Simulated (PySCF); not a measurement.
## Computed properties of In(H)2(F)(AsH3) (AsFH5In), SMILES [AsH3].[F][InH2] (of its parts, which are bonded in the computed structure), neutral, multiplicity 1

In(H)2(F)(AsH3) (AsFH5In), SMILES [AsH3].[F][InH2] (of its parts, which are bonded in the computed structure), neutral, multiplicity 1. Geometry optimised at B3LYP-D3(BJ)/def2-SVP. The structure was generated by enumeration; whether it is a known compound was not checked. The def2 effective core potentials stand for the cores of In; spin–orbit coupling is left out. Other conformers were not sampled. All values are computed for the isolated molecule unless a solvent is named; none is compared with measurement here.

**Structure.** The optimised structure has Cs symmetry. All 18 harmonic modes at B3LYP-D3(BJ)/def2-SVP (PySCF) are real, so it is a minimum.

**Vibrations.** The strongest infrared lines (harmonic, unscaled, degenerate partners summed) lie at 1808 cm⁻¹ (255 km/mol, H 99 %), 552 cm⁻¹ (248 km/mol, H 92 %), 2205 cm⁻¹ (136 km/mol, H 99 %). The softest mode is at 96 cm⁻¹ and the zero-point energy is 23.7 kcal/mol.

**Electronic structure.** r2SCAN/def2-TZVPD (PySCF) places the frontier levels at -7.25 and -1.34 eV, a gap of 5.91 eV, and gives a dipole moment of 3.05 D and a mean polarisability of 77.0 bohr³. PBE/def2-TZVPD (PySCF) at the same geometry gives -6.92 and -1.74 eV, so its gap is 0.73 eV narrower. An orbital gap is neither the optical nor the fundamental gap.

**Excitations.** TDA-B3LYP/def2-SVPD (PySCF) has S1 at 5.87 eV (211 nm, f = 0.000, dark); the most intense of the 10 singlets computed lies at 6.74 eV (f = 0.32). T1 (TDA) is at 5.54 eV, 0.33 eV under S1. TDA-PBE/def2-SVPD (PySCF) puts S1 at 5.30 eV. No vertical singlet excitation falls in the visible range (under 3.1 eV).
